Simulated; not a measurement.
Results of a calculation; reference values are marked as such.
Species: Fm3+. Configuration: [Rn] 5f11. Code: a radial shooting solver on a logarithmic mesh with Libxc functionals. Model: non-relativistic Kohn-Sham, PBEsol, spin-polarised, spherical densities, point nucleus; open shells are filled with parallel spins first (spin-orbit coupling, left out, can overturn this in heavy ions); relativity is left out, which matters for an element this heavy.

Normalised radial functions P(r) = r R(r), r in bohr:

r	5d down	6s down	6p up
0.001207	0.0000	0.0404	0.0014
0.001874	0.0001	0.0585	0.0033
0.00291	0.0004	0.0812	0.0075
0.004519	0.0013	0.1051	0.0167
0.007073	0.0047	0.1199	0.0358
0.01098	0.0154	0.1037	0.0703
0.01705	0.0473	0.0302	0.1217
0.02648	0.1297	-0.1003	0.1684
0.04111	0.2985	-0.1928	0.1418
0.06383	0.5122	-0.0648	-0.0333
0.09911	0.4857	0.2301	-0.2321
0.1539	-0.1396	0.1242	-0.0614
0.2389	-0.7804	-0.3530	0.3227
0.371	-0.0609	0.0274	-0.0194
0.5807	1.2439	0.5189	-0.4820
0.9017	1.0753	-0.4067	0.2564
1.4	0.3090	-0.9906	0.9242
2.174	0.0287	-0.4953	0.6018
3.375	0.0006	-0.0753	0.1349
5.241	0.0000	-0.0024	0.0078

5d down: eigenvalue -169.90 eV, 2 radial nodes at r = 0.143, 0.378 bohr, <r> = 0.745 bohr, 90 % of the charge inside 1.08 bohr. 6s down: eigenvalue -65.728 eV, 5 radial nodes at r = 0.0191, 0.0704, 0.172, 0.366, 0.775 bohr, <r> = 1.49 bohr, 90 % of the charge inside 2.11 bohr. 6p up: eigenvalue -49.649 eV, 4 radial nodes at r = 0.0599, 0.164, 0.367, 0.808 bohr, <r> = 1.64 bohr, 90 % of the charge inside 2.36 bohr.

Timing: the run behind this took 0.36 s of wall time on one thread of Arm Neoverse N1. The host was shared with other jobs, which can slow a run.
